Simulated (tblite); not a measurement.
Compound: C6H11BP (doublet state).
Numbering: `[CH2:1]=[CH:2][B:3]([PH2:4])[C:5]1[CH2:6][CH2:7][CH2:8]1` (hydrogens: H9, H10 on C1; H11 on C2; H12, H13 on P4; H14, H15 on C6; H16, H17 on C7; H18, H19 on C8)
Bond orders are those of one Lewis drawing.

Computed with GFN2-xTB (tblite), gas phase: L-BFGS steps from a force-field or distance-geometry start until the largest atomic force falls under 0.01 eV/Å.

Step 66: E = -600.8060 eV
```
atom  x, y, z in Å  |  force x, y, z in eV/Å
C1     -2.7540   -1.5438   -0.5267    0.034   0.070  -0.080
C2     -1.6577   -1.2399    0.1561    0.069   0.042   0.171
B3     -0.9093    0.1295    0.2076    0.042  -0.009  -0.017
P4     -1.8289    1.8202    0.3499   -0.092  -0.104  -0.014
C5      0.5679    0.1887    0.0673    0.068  -0.003  -0.047
C6      1.7173   -0.7602    0.2603    0.107  -0.023  -0.011
C7      2.6846    0.3016   -0.2871   -0.032   0.065  -0.006
C8      1.4913    1.2560   -0.4467    0.027   0.067  -0.021
H9     -3.2121   -2.5223   -0.5362    0.065   0.049   0.051
H10    -3.2119   -0.8023   -1.1587   -0.169   0.056  -0.062
H11    -1.1950   -2.0292    0.7419    0.032  -0.052  -0.011
H12    -1.5823    2.1298    1.6863    0.051  -0.046  -0.123
H13    -3.1232    1.3868    0.6087    0.060  -0.030   0.027
H14     1.6608   -1.6810   -0.3220   -0.078  -0.029   0.035
H15     1.9144   -1.0228    1.3026   -0.096  -0.089  -0.031
H16     3.4388    0.6146    0.4325    0.010   0.072  -0.062
H17     3.1707    0.0596   -1.2325   -0.023  -0.100   0.119
H18     1.5213    2.1581    0.1656   -0.013   0.042   0.045
H19     1.2976    1.5656   -1.4763   -0.063   0.023   0.037
```

Step 67: E = -600.8198 eV
```
atom  x, y, z in Å  |  force x, y, z in eV/Å
C1     -2.7550   -1.5628   -0.5248    0.043   0.047   0.045
C2     -1.6505   -1.2497    0.1497   -0.094  -0.006   0.007
B3     -0.9192    0.1293    0.1810    0.087  -0.025  -0.032
P4     -1.8341    1.8253    0.3015   -0.157  -0.198   0.151
C5      0.5600    0.1912    0.0509    0.056  -0.007   0.032
C6      1.7086   -0.7557    0.2538   -0.030  -0.167  -0.006
C7      2.6774    0.3055   -0.2824    0.036   0.003   0.015
C8      1.4899    1.2680   -0.4248    0.018   0.087  -0.010
H9     -3.2163   -2.5456   -0.5179    0.167   0.175   0.028
H10    -3.2417   -0.8242   -1.1484   -0.024  -0.054   0.066
H11    -1.1590   -2.0339    0.7275   -0.098   0.034  -0.101
H12    -1.5073    2.1666    1.6193   -0.004  -0.048  -0.222
H13    -3.1139    1.3886    0.6466    0.157   0.033  -0.007
H14     1.6580   -1.6824   -0.3216   -0.078   0.013  -0.019
H15     1.8830   -1.0302    1.2953   -0.036  -0.026   0.047
H16     3.4418    0.6014    0.4345   -0.002   0.089  -0.080
H17     3.1518    0.0549   -1.2303   -0.001  -0.039   0.072
H18     1.5264    2.1460    0.2212   -0.031   0.048   0.047
H19     1.2904    1.6166   -1.4385   -0.008   0.040  -0.034
```

Question: Estimate the geometry and energy of step 68. (The exact step hangs on the optimiser's Hessian estimate; all steps are aligned on step 67, rigid shifts and turns removed.)

Answer: E = -600.8255 eV, largest force 0.274 eV/Å
```
atom  x, y, z in Å  |  force x, y, z in eV/Å
C1     -2.7543   -1.5623   -0.5235    0.032   0.039   0.068
C2     -1.6503   -1.2495    0.1527   -0.079  -0.009  -0.047
B3     -0.9186    0.1278    0.1785    0.058   0.018  -0.046
P4     -1.8368    1.8232    0.2899   -0.117  -0.217   0.119
C5      0.5600    0.1927    0.0482    0.029  -0.036   0.061
C6      1.7066   -0.7565    0.2524   -0.055  -0.151  -0.003
C7      2.6750    0.3067   -0.2808    0.025  -0.027   0.004
C8      1.4892    1.2721   -0.4202    0.028   0.040  -0.004
H9     -3.2120   -2.5462   -0.5144    0.151   0.156   0.017
H10    -3.2488   -0.8258   -1.1451    0.014  -0.060   0.093
H11    -1.1524   -2.0349    0.7239   -0.125   0.034  -0.098
H12    -1.4910    2.1688    1.5989   -0.009  -0.020  -0.177
H13    -3.1083    1.3839    0.6536    0.122   0.030   0.002
H14     1.6571   -1.6832   -0.3250   -0.077   0.044  -0.003
H15     1.8739   -1.0332    1.2951   -0.018  -0.019   0.031
H16     3.4401    0.6005    0.4339    0.031   0.100  -0.044
H17     3.1475    0.0512   -1.2272    0.012  -0.017   0.030
H18     1.5287    2.1455    0.2311   -0.037   0.056   0.063
H19     1.2850    1.6281   -1.4294    0.014   0.042  -0.065
```

The energy changes by -0.0058 eV. The first-order estimate −F·Δx gives -0.0071 eV and the mean of the old and new forces, exact on a quadratic surface, -0.0058 eV. The step makes an angle of 73° with the force vector and moves no atom by more than 0.026 Å.

The cost below is that of the whole relaxation. Hardware: an Arm Neoverse V1 with one thread, no GPU, shared host with 32 logical CPUs at a one-minute load of 17. Cost: 1.3 s wall.
